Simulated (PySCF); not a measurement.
## [Th(MeCOO)2]2+ at several levels of theory

Computed with PySCF 2.14.0 (density fitting, no spin-orbit coupling) at the geometry relaxed with B3LYP:

```xyz
15
[Th(MeCOO)2]2+ (singlet)
Th    0.0026    0.0000    0.0000
O     0.7644    0.7611    1.9881
O    -0.7714   -0.7851    1.9855
C    -0.0085   -0.0127    2.7043
C     0.0004   -0.0128    4.1692
H    -0.8418   -0.5882    4.5747
H     0.9571   -0.4664    4.5002
H     0.0162    1.0264    4.5412
O     0.7644   -0.7611   -1.9881
O    -0.7714    0.7851   -1.9855
C    -0.0085    0.0127   -2.7043
C     0.0004    0.0128   -4.1692
H    -0.8418    0.5882   -4.5747
H     0.9571    0.4664   -4.5002
H     0.0162   -1.0264   -4.5412
```

```json
{"level": "B3LYP", "basis": "Th Stuttgart RSC 1997 with ECP60, O def2-SVP, C def2-SVP, H def2-SVP", "state": "singlet", "HOMO (eV)": "-17.78", "gap (eV)": "5.65", "charge on Th1 (e)": "1.74", "population of f-type functions on Th1 (core shells left out)": "0.74", "dipole about the centre of mass (D)": "0.33", "largest force component (eV/Å)": "0.03"}
{"level": "r2SCAN", "basis": "the same", "state": "singlet", "HOMO (eV)": "-16.80", "gap (eV)": "4.19", "charge on Th1 (e)": "1.84", "population of f-type functions on Th1 (core shells left out)": "0.76", "dipole about the centre of mass (D)": "0.35", "largest force component (eV/Å)": "0.22"}
{"level": "PBE0", "basis": "the same", "state": "singlet", "HOMO (eV)": "-18.05", "gap (eV)": "6.28", "charge on Th1 (e)": "1.83", "population of f-type functions on Th1 (core shells left out)": "0.70", "dipole about the centre of mass (D)": "0.34", "largest force component (eV/Å)": "0.27"}
{"level": "M06-L", "basis": "the same", "state": "singlet", "HOMO (eV)": "-16.75", "gap (eV)": "4.04", "charge on Th1 (e)": "1.98", "population of f-type functions on Th1 (core shells left out)": "0.72", "dipole about the centre of mass (D)": "0.35", "largest force component (eV/Å)": "0.33"}
{"level": "B3LYP", "basis": "Th Stuttgart RSC 1997 with ECP60, O def2-TZVP, C def2-TZVP, H def2-TZVP", "state": "singlet", "HOMO (eV)": "-17.63", "gap (eV)": "5.58", "charge on Th1 (e)": "2.08", "population of f-type functions on Th1 (core shells left out)": "0.64", "dipole about the centre of mass (D)": "0.25", "largest force component (eV/Å)": "0.32"}
```

Charges are Mulliken's, which hang on the basis. The relaxation used the grid (50, 194), these runs (75, 302) or, all-electron (x2c bases, spin-free X2C Hamiltonian), (99, 590).

Question: What does TPSS with Th Stuttgart RSC 1997 with ECP60, O def2-SVP, C def2-SVP, H def2-SVP give here?

Answer: state singlet, HOMO (eV) -16.57, gap (eV) 3.89, charge on Th1 (e) 1.69, population of f-type functions on Th1 (core shells left out) 0.80, dipole about the centre of mass (D) 0.33, largest force component (eV/Å) 0.42. Time: 33 s on 4 threads of Arm Neoverse V1 (shared host), from an already converged density.

In the first row's basis the gap widens with exact exchange: 3.9 to 4.2 eV for TPSS, M06-L, r2SCAN (none); 5.6 to 6.3 eV for B3LYP, PBE0 (a fixed share).

No frequency check is given that shows the relaxed geometry to be a minimum, and it was reached by following one of several unstable modes of a saddle point.
